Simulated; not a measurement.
The gradient vanishes at this geometry of BH5Si2 (point group C1).

```xyz
8

Si     0.7362     0.3338    -1.7349
B      1.2392     0.0460     0.0167
Si    -0.8965    -0.2349     0.1530
H      1.7386    -0.1397     1.0852
H      1.3334     1.2780    -0.4161
H     -0.7745    -1.3151     1.1826
H     -1.7229     0.8824     0.7033
H     -1.6532    -0.8504    -0.9899
```
Charge 0, spin multiplicity 1.

**Question.** Minimum or saddle, according to PBE/def2-TZVP, restricted?

**Answer.** Minimum. Harmonic wavenumbers (cm⁻¹): 68, 254, 350, 468, 498, 625 (the lowest ones).
